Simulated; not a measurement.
All-electron atom: Cm72+ in [Ar] 3d6 (the NIST ground configuration).

Calculated with a radial shooting solver on a logarithmic mesh with Libxc functionals: scalar-relativistic Kohn-Sham, LDA (Slater exchange, VWN5 correlation), spin-polarised, spherical densities, finite nucleus; open shells are filled with parallel spins first (spin-orbit coupling, left out, can overturn this in heavy ions); Fermi nuclear charge, rms radius 5.8153 fm.

Energy parts (eV):
total: -697247.89
kinetic: 859381.73
electron-nucleus: -1632182.53
Hartree: 83331.17
exchange-correlation: -7778.25

Orbitals (lengths in bohr, moments of r in powers of bohr; <r^-3> diverges for s and p1/2; r(max) is where P^2 peaks):
| orbital | occ. | eigenvalue (eV) | <r^-3> | r(max) | <r^2> |
|---|---|---|---|---|---|
| 1s up | 1 | -134115.8 | - | 0.007517 | 0.0002319 |
| 1s down | 1 | -134115.0 | - | 0.007517 | 0.0002319 |
| 2s up | 1 | -29842.50 | - | 0.04514 | 0.003416 |
| 2s down | 1 | -29818.04 | - | 0.04512 | 0.003413 |
| 2p up | 3 | -25419.38 | 57530 | 0.03899 | 0.003112 |
| 2p down | 3 | -25397.65 | 57620 | 0.03897 | 0.003107 |
| 3s up | 1 | -11192.09 | - | 0.1257 | 0.02058 |
| 3s down | 1 | -11161.59 | - | 0.1258 | 0.02062 |
| 3p up | 3 | -9945.629 | 15590 | 0.1285 | 0.02189 |
| 3p down | 3 | -9916.349 | 15530 | 0.1286 | 0.02194 |
| 3d up | 5 | -9039.877 | 1694 | 0.1040 | 0.01772 |
| 3d down | 1 | -9004.035 | 1690 | 0.1041 | 0.01778 |

The highest occupied level is 3d down at -9004.0 eV. The electron density at the nucleus is 9.535e+06 e/bohr^3 (large components only). The density falls to 0.001 e/bohr^3 at r = 0.47 bohr.

The calculation behind this took 0.12 s (wall time) on one thread (processor not recorded).
